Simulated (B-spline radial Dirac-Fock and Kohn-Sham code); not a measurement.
# X-ray emission lines of Th¹¹⁺

System: the Th¹¹⁺ ion, configuration [Xe] 4f14 5d10 6s1.

The run's input, task.json:

```json
{"items": [{
  "Z": 90,
  "q": 11,
  "cfg": [[1, 0, 2], [2, 0, 2], [2, 1, 6], [3, 0, 2], [3, 1, 6], [3, 2, 10], [4, 0, 2], [4, 1, 6], [4, 2, 10], [4, 3, 14], [5, 0, 2], [5, 1, 6], [5, 2, 10], [6, 0, 1]],
  "A": 232,
  "rrms": 5.7848,
  "do": ["binding"]
}]}
```

Launch: `python xray_run.py task.json out`

Level of theory: Dirac-Fock energy differences between relaxed states, corrected for Breit and QED terms; a radial B-spline solver. A line energy is the difference of two single-hole energies; the list is a selection of electric-dipole transitions between resolved j subshells. No correlation.

```tsv
line	energy (eV)	wavelength (Å)
Kβ2'	108674.0	0.11409
Kβ2''	108470.0	0.11430
Kβ1	105592.3	0.11742
Kβ3	104808.1	0.11830
Kα1	93344.3	0.13282
Kα2	89951.5	0.13783
Lγ4	20296.8	0.61086
Lγ6	19608.6	0.63230
Lγ3	19507.2	0.63558
Lγ2	19303.1	0.64230
Lγ1	18977.1	0.65334
Lγ5	18359.9	0.67530
Lβ3	16425.5	0.75483
Lβ5	16222.9	0.76426
Lβ1	16201.2	0.76528
Lβ4	15641.3	0.79267
Lβ2	15621.9	0.79365
Lβ15	15584.2	0.79558
Lβ6	14967.0	0.82838
Lη	14503.0	0.85488
Lα1	12967.0	0.95615
Lα2	12808.3	0.96800
Lℓ	11110.2	1.1160
Mγ	3373.9	3.6748
Mβ	3150.1	3.9359
Mα1	3000.7	4.1319
Mα2	2991.4	4.1447
Mζ1	2362.7	5.2475
Mζ2	2317.3	5.3503
```

Values without a named source are computed, but for edge energies of neutral atoms, which are taken from tables.
